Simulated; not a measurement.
Two members of one family (Series CpTiX3), computed with an electronic-structure code in the gas phase. The two geometries come from different levels. Binding counts from free atoms in the multiplicity of their measured ground term, without zero-point energy. Names give formal oxidation states. A dash marks a value that wasn't run or was left out as unsound. The structures are stationary points that may keep the symmetry of their start. Remarks come from the PBE and PBE0 runs and from stability tests at other levels; not every state was tested. HOMO above LUMO (over both spins in singlets and doublets, within one spin in higher multiplets; at PBE or PBE0), or a gap under 0.15 eV within one spin, warns that the state may not be the lowest or that an electron is smeared out.

First: TiCpF3 (singlet, charge 0, r2SCAN-D4/def2-SVP geometry).

```csv
atom,x (Å),y (Å),z (Å)
Ti1,-0.630,-1.117,0.146
C2,-0.504,1.224,0.526
C3,-0.464,1.026,-0.879
C4,0.723,0.316,-1.188
C5,1.426,0.083,0.027
C6,0.670,0.647,1.084
H7,-1.315,1.694,1.086
H8,-1.248,1.303,-1.586
H9,1.021,-0.043,-2.176
H10,2.349,-0.488,0.129
H11,0.906,0.585,2.147
F12,0.247,-2.510,-0.468
F13,-2.188,-1.192,-0.663
F14,-0.994,-1.528,1.816
```

| level | HOMO (eV) | LUMO (eV) | gap (eV) | vertical IE (eV) | binding per atom (eV) |
| --- | --- | --- | --- | --- | --- |
| LDA (SPW92)/def2-TZVP | -7.02 | -3.36 | 3.67 | – | – |
| PBE-D4/def2-SVP | -6.71 | -2.94 | 3.77 | – | 5.27 |
| PBE-D4/def2-TZVP | -6.79 | -3.04 | 3.75 | 9.64 | – |
| r2SCAN-D4/def2-TZVP | -7.02 | -2.98 | 4.03 | – | – |
| PBE0-D4/def2-TZVP | -7.94 | -2.04 | 5.89 | 9.83 | 5.00 |

Metal–donor distances: 5 × C 2.38 Å, 3 × F 1.76 Å. Remarks: gap within one spin near zero at PBE or PBE0 (+1 doublet).

Second: TiCp(NH2)3 (singlet, charge 0, B3LYP-D4/def2-SVP geometry).

```xyz
20

Ti    0.5723   -0.0630    0.1866
C    -1.0578    1.0709   -1.1835
C    -1.4758    1.2026    0.1709
C    -1.8038   -0.0847    0.6543
C    -1.5843   -1.0170   -0.3972
C    -1.1440   -0.2990   -1.5356
H    -0.7153    1.8809   -1.8258
H    -1.5106    2.1315    0.7369
H    -2.1226   -0.3295    1.6662
H    -1.7205   -2.0956   -0.3369
H    -0.8650   -0.7338   -2.4944
N     0.8514   -1.5633    1.3102
H     1.5063   -1.5000    2.0863
H     0.3293   -2.4338    1.3707
N     1.3521    1.3295    1.2105
H     0.9223    1.8882    1.9442
H     2.2459    1.7371    0.9457
N     1.8366   -0.2672   -1.2108
H     2.5921   -0.9447   -1.1367
H     1.7917    0.0912   -2.1616
```

Task: What does the change do? Estimate second minus first.

Result: 
```json
{"level": "LDA (SPW92)/def2-TZVP", "Δ HOMO (eV)": "1.53", "Δ LUMO (eV)": "1.62", "Δ gap (eV)": "0.09", "Δ vertical IE (eV)": "–", "Δ binding per atom (eV)": "–"}
{"level": "PBE-D4/def2-SVP", "Δ HOMO (eV)": "1.78", "Δ LUMO (eV)": "1.75", "Δ gap (eV)": "-0.03", "Δ vertical IE (eV)": "–", "Δ binding per atom (eV)": "-0.73"}
{"level": "PBE-D4/def2-TZVP", "Δ HOMO (eV)": "1.50", "Δ LUMO (eV)": "1.53", "Δ gap (eV)": "0.03", "Δ vertical IE (eV)": "-1.81", "Δ binding per atom (eV)": "–"}
{"level": "r2SCAN-D4/def2-TZVP", "Δ HOMO (eV)": "1.50", "Δ LUMO (eV)": "1.58", "Δ gap (eV)": "0.08", "Δ vertical IE (eV)": "–", "Δ binding per atom (eV)": "–"}
{"level": "PBE0-D4/def2-TZVP", "Δ HOMO (eV)": "1.46", "Δ LUMO (eV)": "1.54", "Δ gap (eV)": "0.08", "Δ vertical IE (eV)": "-1.70", "Δ binding per atom (eV)": "-0.64"}
```

Metal–donor distances: 5 × C 2.41 to 2.44 Å, 3 × N 1.90 Å. Remarks: gap within one spin near zero at PBE or PBE0 (+1 doublet).

Run times: 21 timed runs behind this (inputs of 14 to 20 atoms) needed 3.3 s to 2.7 min of wall time each (median 21 s), on 4 threads of Arm Neoverse V1 or Arm Neoverse V2. Of these: PBE-D4/def2-SVP single point (3 runs, 14 to 20 atoms), 3.3 to 21 s each; r2SCAN-D4/def2-TZVP single point (3 runs, 14 to 20 atoms), 15 to 89 s each; PBE-D4/def2-TZVP single point (5 runs, 14 to 20 atoms), 6.5 to 43 s each; r2SCAN-D4/def2-SVP relaxation (14 atoms), 29 s; PBE0-D4/def2-TZVP single point (6 runs, 14 to 20 atoms), 11 s to 2.7 min each; B3LYP-D4/def2-SVP relaxation (20 atoms), 68 s. Launch command: `dft run in.yaml --threads 4 --pin off --events-out ev --progress --plain --max-ram 4787MiB`. The times give a sense of scale, and aren't a controlled comparison. The hosts were shared, and the program was a development build.
